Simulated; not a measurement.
`N[SiH](F)OCF` → C• + 2 F• + 5 H• + N• + O• + Si•  (atomization)

Isolated molecules relaxed with PBE0-D4/def2-TZVP; ΔE leaves out vibrations. CCSD(T)/CBS adds triple-zeta CCSD(T) − MP2 to the extrapolated MP2 energy (def2 sets, frozen cores). This one scheme is used for every species, atoms too. Functionals use def2-TZVPP. Open shells (•) are unrestricted, without spin–orbit coupling. Spin–orbit coupling would lower the free atoms: a little for C, F, O, Si. One conformer a species, not always the lowest.

Q: What is ΔE at CCSD(T)/CBS? (An estimate is asked.)

A: Computed: +44.53 eV.

Q: What do these levels give: PBE-D4, r2SCAN-D4, B2PLYP, PBE, MP2/def2-TZVPP, MP2/def2-QZVPP? (Estimate.)

A: the program gave: PBE-D4 45.21, r2SCAN-D4 44.35, B2PLYP 43.94, PBE 44.99, MP2/def2-TZVPP 44.32, MP2/def2-QZVPP 45.16 eV.

Largest T1 diagnostic among the species: 0.012.

In def2-TZVPP, CCSD(T) changes the Hartree–Fock value by +11.74 eV (the triples alone add +0.69 eV) and MP2 changes it by +12.92 eV; breaking electron pairs costs correlation energy, which Hartree–Fock lacks. The D4 term adds +0.34 eV with B3LYP and +0.18 eV with PBE0; it sums over pairs of atoms, weighted by their polarisabilities, and B3LYP, whose exchange is more repulsive, gets the larger term. From PBE to PBE0 (25 % exact exchange), in def2-TZVPP and without D4, ΔE moves by −1.09 eV: exact exchange takes away binding that semilocal exchange gives to molecules.

B3LYP here is the variant with VWN-RPA as its local correlation; programs differ in this.

For atomizations the MP2-based limit and the directly extrapolated one differ by several kJ/mol either way, and by 10 to 25 for some Ge, Se and Sn compounds, so smaller differences from it don't rank the levels.

Wall times of runs on species here (11 atoms): PBE-D4/def2-TZVPP single point, 2.6 s; PBE0-D4/def2-TZVPP single point, 3.3 s; r2SCAN-D4/def2-TZVPP single point, 5.5 s; MP2/def2-QZVPP single point, 25 s; PBE0-D4/def2-TZVP relaxation, 51 s; CCSD(T)/def2-TZVPP single point, 5.3 min. They ran on 4 threads of Arm Neoverse V2. The hosts were shared, so the times are rough. The program was a development build.
